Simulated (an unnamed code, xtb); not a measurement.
PBE against PBE0 for GeH3(tBu), multiplicity 1. Each level is taken at its own relaxed geometries (xtb for GFN2-xTB; the unnamed code for the rest; where no basis is named, def2-TZVP; DFT functionals carry a dispersion term only where D3 is named).

The structure compared is the lowest at PBE0 among those that both levels reach and that pass the checks made (modes over 15 cm⁻¹, clear bonding, no singlet with degenerate open orbitals and, where defined, T1 under 0.022 for singlets or 0.03 for open shells and <S²> within 0.1 of the pure value). Its geometry at PBE0:

```xyz
17

Ge     0.9198     1.5904     0.1661
C     -0.0683    -0.1181    -0.0124
C     -0.1361    -0.7963     1.3524
C      0.6671    -1.0144    -1.0038
C     -1.4768     0.1747    -0.5197
H      1.0061     2.3045    -1.1978
H      2.3507     1.3304     0.6783
H      0.2022     2.5220     1.1633
H     -0.6798    -1.7460     1.2746
H      0.8594    -1.0198     1.7462
H     -0.6583    -0.1789     2.0887
H      1.6828    -1.2441    -0.6696
H      0.7344    -0.5565    -1.9947
H      0.1348    -1.9670    -1.1172
H     -1.4642     0.6621    -1.4986
H     -2.0326     0.8172     0.1690
H     -2.0412    -0.7602    -0.6251
```
Charge 0, spin multiplicity 1.

```
quantity                               GFN2-xTB    PBE   PBE0  PBE − PBE0
-------------------------------------  --------  -----  -----  ----------
mean C–C bond (Å)                         1.525  1.535  1.525      +0.009
mean C–Ge bond (Å)                        2.005  2.001  1.982      +0.020
mean C–H bond (Å)                         1.090  1.102  1.095      +0.007
mean Ge–H bond (Å)                        1.499  1.552  1.542      +0.010
highest mode (cm⁻¹)                        3010   3031   3113         -82
harmonic zero-point energy (kcal/mol)     88.72  87.62  90.40       -2.78
```

The ab initio and DFT runs are restricted. Only some starts were tried; other isomers or loose complexes may lie lower. Modes are matched by rank, not by symmetry. 

PBE0 is itself an approximate functional, so these are differences between two approximations. Differences are taken before rounding.
The multiplicity was held at 1; other spin states were not compared, and one may lie lower.
Bonds are judged by distance (1.2 times the sum of covalent radii, 1.32 for bridging hydrogen, 1.5 where pieces are held stiffly; atoms across a flat four-ring of two O, N, S or halogen bridges, and doubly bridged s-block atoms, are not joined).
